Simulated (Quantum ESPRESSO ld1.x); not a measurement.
Results of a calculation; reference values are marked as such.
Species: Pa19+. Configuration: [Xe] 4f14 5d4. Code: ld1.x of Quantum ESPRESSO 7.5. Model: scalar-relativistic Kohn-Sham, LDA (Slater exchange, VWN5 correlation), spin-polarised, spherical densities, point nucleus; open shells are filled with parallel spins first.

Unscreened Slater integrals over Kohn-Sham orbitals (cm^-1). They are taken over the spin-up orbitals.

F0(5d,5d): 243370
F2(5d,5d): 130150
F4(5d,5d): 89843
F0(5d,5p): 255490
F2(5d,5p): 135580
G1(5d,5p): 170010
G3(5d,5p): 108300
F0(5d,5s): 265200
G2(5d,5s): 122460
F0(5d,4f): 304190
F2(5d,4f): 88965
F4(5d,4f): 44642
G1(5d,4f): 26108
G3(5d,4f): 27647
G5(5d,4f): 23207
F0(5p,5p): 270460
F2(5p,5p): 146490
F0(5p,5s): 282800
G1(5p,5s): 188820
F0(5p,4f): 330990
F2(5p,4f): 106800
G2(5p,4f): 33640
G4(5p,4f): 31002
F0(5s,5s): 297940
F0(5s,4f): 357920
G3(5s,4f): 42441
F0(4f,4f): 556660
F2(4f,4f): 287210
F4(4f,4f): 185470
F6(4f,4f): 135050

Derived for the open shells (J is the average intra-shell exchange parameter used in DFT+U). 5d: Racah B = F2/49 - 5 F4/441 = 1637 cm^-1, C = 35 F4/441 = 7130 cm^-1, C/B = 4.35, F4/F2 = 0.690, J = (F2 + F4)/14 = 15710 cm^-1.

Timing: the run behind this needed 0.95 s on one thread (processor not recorded).
